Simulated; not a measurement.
Reactions of C2H9NO3Si (`CN(C)[Si](O)(O)O`).

Calculated with an electronic-structure code (gas phase, PBE0-D4/def2-TZVP geometries, no zero-point term in ΔE). CCSD(T)/CBS is the MP2 limit (def2-TZVPP, def2-QZVPP) plus CCSD(T) − MP2 in def2-TZVPP, frozen cores. This one scheme is used for every species. DFT in def2-TZVPP. For Br, Ga, Ge outer-core shells are correlated without core-valence functions, which leaves a few kJ/mol of doubt a bond. Scalar relativity is left out up to krypton. Each species was taken in one conformer, which may not be the lowest. Close contacts that the SMILES don't draw, and that count in the energies: Ga···O 2.20 Å in `O[Si](O)(O)[O][GaH2]`.

| reaction | CCSD(T)/CBS(def2) (eV) |
| --- | --- |
| `CN(C)[Si](O)(O)O` + `[AlH2][O][AlH2]` → `O[Si](O)(O)[O][AlH2]` + `C[N](C)[AlH2]` | -0.09 |
| `CN(C)[Si](O)(O)O` + `C=CCl` → `CN(C)[SiH](O)O` + `C=C(O)Cl` | ? |
| `CN(C)[Si](O)(O)O` + `[OH][GaH2]` → `O[Si](O)(O)[O][GaH2]` + `CNC` | -0.82 |
| `CN(C)[Si](O)(O)O` + `CCO` → `CCO[Si](O)(O)O` + `CNC` | ? |
| `CN(C)[Si](O)(O)O` + `CO[SiH3]` → `CO[Si](O)(O)O` + `CN(C)[SiH3]` | ? |
| `CN(C)[Si](O)(O)O` + `O[SiH2][O][GeH3]` → `O[SiH2]O[Si](O)(O)O` + `C[N](C)[GeH3]` | -0.40 |
| `CN(C)[Si](O)(O)O` + `OCN[SiH2]O` → `O[SiH2]N[Si](O)(O)O` + `CN(C)CO` | -0.40 |
| `CN(C)[Si](O)(O)O` + HCl → `O[Si](O)(O)Cl` + `CNC` | -0.40 |
| `CN(C)[Si](O)(O)O` + `[OH][GaH][SH]` → `O[SiH](O)O` + `C[N](C)[Ga]([OH])[SH]` | 0.31 |
| `CN(C)[Si](O)(O)O` + `N[Si](O)(F)Br` → `CN(C)[Si](O)(O)Br` + `N[Si](O)(O)F` | -0.23 |

(1) Fill in the missing values. (Best estimate.)

Largest T1 diagnostic: 0.015, for `[OH][GaH2]`.

Results:

(1) The calculation gave: `CN(C)[Si](O)(O)O` + `C=CCl` → `CN(C)[SiH](O)O` + `C=C(O)Cl`: +1.87 eV; `CN(C)[Si](O)(O)O` + `CCO` → `CCO[Si](O)(O)O` + `CNC`: -0.56 eV; `CN(C)[Si](O)(O)O` + `CO[SiH3]` → `CO[Si](O)(O)O` + `CN(C)[SiH3]`: -0.02 eV.

Wall-clock times of runs on species here (2 to 16 atoms): PBE0-D4/def2-TZVPP single point (29 runs), 0.2 to 14 s each on 2 to 4 threads, plus one NVIDIA H100 GPU for 8 of the runs; PBE0-D4/def2-TZVP vibrational analysis (23 runs), 1.5 s to 6 min each on 2 to 4 threads, plus one NVIDIA H100 GPU for 3 of the runs. They ran on various AMD EPYC, Arm Neoverse and Intel Xeon processors (where recorded). Some hosts and some GPUs were shared, so the times are rough. The program was a development build.
